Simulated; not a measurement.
BBr$_{3}$ (SMILES BrB(Br)Br), singlet, geometry from GFN2-xTB.

Input for the program:
Input:
```yaml
crystal:
  periodic: [false, false, false]
  atoms:
    - {symbol: B, position_ang: [0.01808306, -0.01978242, -0.03760993]}
    - {symbol: Br, position_ang: [-1.50731106, -1.11118164, -0.13755349]}
    - {symbol: Br, position_ang: [0.01971195, 1.66670358, -0.86448993]}
    - {symbol: Br, position_ang: [1.48501581, -0.55269588, 1.00741627]}
basis:
  gaussian:
    orbitals: STO-3G
hamiltonian:
  xc: hf
```

What does this run give for the number of basis functions, total energy?


| Item | Value |
|---|---|
| number of basis functions | 59 |
| total energy | -7658.4970 Eh |
